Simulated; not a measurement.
Results of a calculation; reference values are marked as such.
Species: the protactinium ion Pa4+. Configuration: [Rn] 7p1 (not the ground configuration). Level of theory: Dirac Kohn-Sham, LDA (Slater exchange, Perdew-Zunger correlation), spin-unpolarised, spherical densities, point nucleus; open shells fill j = l - 1/2 first (a radial shooting solver on a logarithmic mesh with Libxc functionals).

Radial electron density D(r) = 4 pi r^2 rho(r):

```
   r/bohr * D(r) (the largest magnitude, 175, reaches the edge; | marks zero)
0.0005507 |  *
0.0006462 |   *
0.0007523 |    *
0.0008829 |     *
 0.001036 |      *
 0.001206 |        *
 0.001415 |          *
 0.001661 |            *
 0.001934 |               *
 0.002269 |                  *
 0.002663 |                     *
 0.003125 |                         *
 0.003638 |                            *
 0.004269 |                                *
  0.00501 |                                    *
 0.005832 |                                       *
 0.006844 |                                         *
 0.008032 |                                           *
  0.00935 |                                           *
  0.01097 |                                          *
  0.01288 |                                         *
  0.01499 |                                       *
  0.01759 |                                      *
  0.02064 |                                      *
  0.02403 |                                         *
   0.0282 |                                             *
   0.0331 |                                                  *
  0.03853 |                                                     *
  0.04521 |                                                      *
  0.05306 |                                                   *
  0.06177 |                                               *
  0.07249 |                                            *
  0.08507 |                                             *
  0.09983 |                                                 *
   0.1162 |                                                    *
   0.1364 |                                                  *
     0.16 |                                          *
   0.1863 |                                  *
   0.2186 |                                *
   0.2566 |                                   *
   0.2987 |                                     *
   0.3505 |                                 *
   0.4113 |                        *
   0.4789 |                 *
    0.562 |            *
   0.6595 |           *
   0.7677 |         *
   0.9009 |       *
    1.057 |    *
    1.231 |   *
    1.444 |  *
    1.695 | *
    1.973 |*
    2.316 |*
    2.717 *
    3.189 *
    3.712 *
    4.357 *
    5.112 *
    5.952 *
    6.984 *
    8.196 *
```

D(r) has 4 maxima, at r = 0.00898, 0.0428, 0.119, 0.296 bohr, and minima at 0.0183, 0.0754, 0.212 bohr, inside which lie 2.06, 10.91, 30.10 electrons.

Time and hardware: the calculation behind this took 0.26 s of wall time on one thread (processor not recorded).
